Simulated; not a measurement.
H$_{3}$Si$_{2}$, doublet, geometry from GFN2-xTB; CCSD/STO-3G.

A correct input:

Input for the program:
Input:
```yaml
crystal:
  periodic: [false, false, false]
  atoms:
    - {symbol: Si, position_ang: [1.02285006, -0.59715591, 0.02160438]}
    - {symbol: Si, position_ang: [-0.90257877, 0.47114667, -0.01698289]}
    - {symbol: H, position_ang: [2.02777054, 0.52857146, -0.02104512]}
    - {symbol: H, position_ang: [-1.68847796, 1.72855621, -0.06337080]}
    - {symbol: H, position_ang: [-2.02309056, -0.49299837, 0.01971513]}
basis:
  gaussian:
    orbitals: STO-3G
magnetization: {spin_polarized: true, initial_magnetization: 1}
correlation: {method: ccsd}
```

It converges to -572.90289 Eh (frozen core), on a UHF reference that the stability analysis finds to be a saddle point, not the lowest UHF solution.

Edit:
```diff
     orbitals: STO-3G
-magnetization: {spin_polarized: true, initial_magnetization: 1}
+magnetization: {spin_polarized: true, initial_magnetization: 2}
 correlation: {method: ccsd}
```

What does the program do after this edit?

initial_magnetization was given the multiplicity, not the unpaired electrons. The program stops before any SCF cycle: `Error: a molecule whose nuclei and cores have a total charge of 31 cannot have a net charge of 0 together with 2 unpaired electrons`.

Edit:
```diff
 crystal:
-  periodic: [false, false, false]
   atoms:
```

Predict the outcome of the edited job.

periodic was left out. The program stops before any SCF cycle: `Error: YAML parse error: error: line 2 column 3: crystal: missing field 'lattice' (a structure is typed as 'lattice' and 'atoms', a molecule's as 'atoms' in Å alone, or read from a run's directory, 'checkpoint')`.

Edit:
```diff
 magnetization: {spin_polarized: true, initial_magnetization: 1}
-correlation: {method: ccsd}
+correlation: {method: MP2.5}
```

What happens when this is run?

MP2.5 is a method keyword from another program and is not among those accepts. The program stops before any SCF cycle: `Error: YAML parse error: error: line 13 column 23: unknown variant 'MP2.5', expected one of mp2, rpa, ccsd, ccsd_t, bccd, bccd_t, ccsdt, ccsdt_q, ccsdt_q_b, ccsdtq, fci, sc_nevpt2, fic_nevpt4_sd, fic_mrcisd_q, fic_mrcisd_q_relaxed`.
